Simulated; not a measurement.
Values are calculated unless marked as measured or tabulated.
The dubnium ion Db2+ inside a hard spherical wall (all orbitals vanish at R), configuration held at [Rn] 5f14 6d2 7s1 and not refilled when levels cross. Code: a radial shooting solver on a logarithmic mesh with Libxc functionals. Model: scalar-relativistic Kohn-Sham, PBEsol, spin-unpolarised, spherical densities, finite nucleus; Fermi nuclear charge, rms radius 5.96 fm (estimated from 0.836 A^(1/3) + 0.57 fm). Eigenvalues in eV, with the zero of energy where the potential of the charges vanishes at infinity; a dash marks a level that is unbound or too diffuse for the functional's potential to be trusted. A positive occupied level is held by the wall or, in an anion where self-interaction has pushed it up, behind a barrier. The pressure on the wall is -dE/dV.

R (bohr) = free: E (hartree) -39438.4486; kinetic (hartree) 49630.646; e(6p) -54.371; e(5f) -41.077; e(7s) -20.698; e(6d) -18.718; e(7p, empty) -12.681; e(7d, empty) -; pressure (GPa) 0
R (bohr) = 15: E (hartree) -39438.4486; kinetic (hartree) 49630.646; e(6p) -54.371; e(5f) -41.077; e(7s) -20.698; e(6d) -18.718; e(7p, empty) -12.681; e(7d, empty) -; pressure (GPa) < 0.0001
R (bohr) = 8: E (hartree) -39438.4485; kinetic (hartree) 49630.649; e(6p) -54.361; e(5f) -41.066; e(7s) -20.689; e(6d) -18.709; e(7p, empty) -12.601; e(7d, empty) -5.141; pressure (GPa) 0.0128
R (bohr) = 5: E (hartree) -39438.4049; kinetic (hartree) 49631.003; e(6p) -53.511; e(5f) -40.153; e(7s) -19.486; e(6d) -17.827; e(7p, empty) -9.230; e(7d, empty) 5.114; pressure (GPa) 6.92
R (bohr) = 4: E (hartree) -39438.2132; kinetic (hartree) 49632.130; e(6p) -51.661; e(5f) -38.094; e(7s) -15.521; e(6d) -15.428; e(7p, empty) -1.226; e(7d, empty) 20.641; pressure (GPa) 58.4
R (bohr) = 3.5: E (hartree) -39437.8868; kinetic (hartree) 49633.853; e(6p) -49.599; e(5f) -35.760; e(7s) -9.859; e(6d) -12.314; e(7p, empty) 8.748; e(7d, empty) 36.926; pressure (GPa) 192
R (bohr) = 3: E (hartree) -39437.0092; kinetic (hartree) 49638.302; e(6p) -45.420; e(5f) -31.124; e(7s) 2.928; e(6d) -5.633; e(7p, empty) 29.039; e(7d, empty) 66.476; pressure (GPa) 742
R (bohr) = 2.5: E (hartree) -39434.2849; kinetic (hartree) 49651.434; e(6p) -35.267; e(5f) -20.767; e(7s) 34.459; e(6d) 10.349; e(7p, empty) 73.858; e(7d, empty) 125.50; pressure (GPa) 3550
R (bohr) = 1.5: E (hartree) -39376.2330; kinetic (hartree) 49883.708; e(6p) 109.74; e(5f) 81.184; e(7s) 402.54; e(6d) 208.05; e(7p, empty) 517.30; e(7d, empty) 631.79; pressure (GPa) 211000

Time and hardware: 9 timed runs behind this took 0.18 to 0.22 s of wall time each (median 0.2 s), on one thread (processor not recorded).
